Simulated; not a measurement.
C₂H₅NSi (`[SiH3]C1=NC1`) at its PBE0-D4/def2-TZVP geometry, where that method's forces vanish. The species carries charge 0 and has multiplicity 1.

```xyz
9

Si   -0.5236    0.4760    1.3486
C     0.0724   -0.3766   -0.1918
N     0.2513   -1.5234   -0.6714
C     0.6043   -0.3572   -1.5527
H     0.5844    1.3226    1.8544
H    -1.6745    1.3337    0.9742
H    -0.9216   -0.5339    2.3571
H     1.6617   -0.1770   -1.7239
H    -0.0544   -0.1643   -2.3945
```

**Question.** What forces (eV/Å) does PBE-D4/def2-TZVPP give on these atoms in the Gaussian-basis code of the program? (An estimate is asked.)

**Answer.** The program gave:
```
Si1  0.018 -0.034 -0.045
C2  -0.223  0.834  0.583
N3   0.031 -1.276 -0.103
C4   0.144  0.300 -0.362
H5   0.113  0.098  0.058
H6  -0.121  0.100 -0.034
H7  -0.048 -0.104  0.122
H8   0.217  0.040 -0.041
H9  -0.131  0.042 -0.177
```

Wall-clock times of runs on this molecule (9 atoms): PBE-D4/def2-TZVPP single point, 1.5 s; PBE0-D4/def2-TZVP vibrational analysis, 68 s. They ran on 2 threads of Intel Xeon 6975P-C. The hosts were shared with other jobs. The program was a development build.
